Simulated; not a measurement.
Reactions of `CS[SiH]`.

Isolated molecules relaxed with PBE0-D4/def2-TZVP; ΔE leaves out vibrations. CBS: MP2 limit from def2 TZ/QZ plus the TZ coupled-cluster correction, frozen cores. This one scheme is used for every species. DFT in def2-TZVPP. Elements past krypton have def2 core potentials. For In, Sn outer-core shells are correlated without core-valence functions, which leaves a few kJ/mol of doubt a bond. Each species was taken in one conformer, which may not be the lowest.

```csv
reaction,CCSD(T)/CBS(def2) (kcal/mol)
`CS[SiH]` + `CN(C)[SiH](N)F` → `CN(C)[SiH]` + `CS[SiH](N)F`,1.6
`CS[SiH]` + `O[SiH3]` → `[SiH]O[SiH3]` + CH₃SH,-2.4
`CS[SiH]` + `C[O][Sn][O]C` → `CO[SiH]` + `C[O][Sn][S]C`,?
`CS[SiH]` + `C[O][In]([NH2])[SH]` → `C[Si]SC` + `[NH2][In]([OH])[SH]`,?
`CS[SiH]` + `CS[Si]Cl` → `CS[Si]SC` + `[SiH]Cl`,11.8
`CS[SiH]` + H₂S → `[SiH]S` + CH₃SH,1.9
`CS[SiH]` + `C#[C][AlH][CH2]C` → `CC[Si]SC` + `C#[C][AlH2]`,3.4
`CS[SiH]` + `N=CS` → `[SiH]S` + `CSC=N`,-3.1
`CS[SiH]` + `[CH2]1[O][SnH2]1` → `[CH3][SnH]1[CH2][O]1` + `[SiH]S`,-10.4
`CS[SiH]` + `CCB(C)O` → `CC[SiH]` + `CSB(C)O`,?
```

Fill in the missing values. (Estimate.)

The program gave: `CS[SiH]` + `C[O][Sn][O]C` → `CO[SiH]` + `C[O][Sn][S]C`: -7.0 kcal/mol; `CS[SiH]` + `C[O][In]([NH2])[SH]` → `C[Si]SC` + `[NH2][In]([OH])[SH]`: -24.0 kcal/mol; `CS[SiH]` + `CCB(C)O` → `CC[SiH]` + `CSB(C)O`: +17.3 kcal/mol.

Largest T1 diagnostic: 0.019, for `[CH2]1[O][SnH2]1`.

Wall times of runs on species here (3 to 15 atoms): PBE0-D4/def2-TZVPP single point (28 runs), 0.25 to 8.5 s each on 2 to 4 threads, plus one NVIDIA H100 GPU for one of the runs; PBE0-D4/def2-TZVP vibrational analysis (20 runs), 2.9 s to 6.7 min each on 2 to 4 threads. They ran on various AMD EPYC, Arm Neoverse and Intel Xeon processors (where recorded). Some hosts and some GPUs were shared, so the times are rough. The program was a development build.
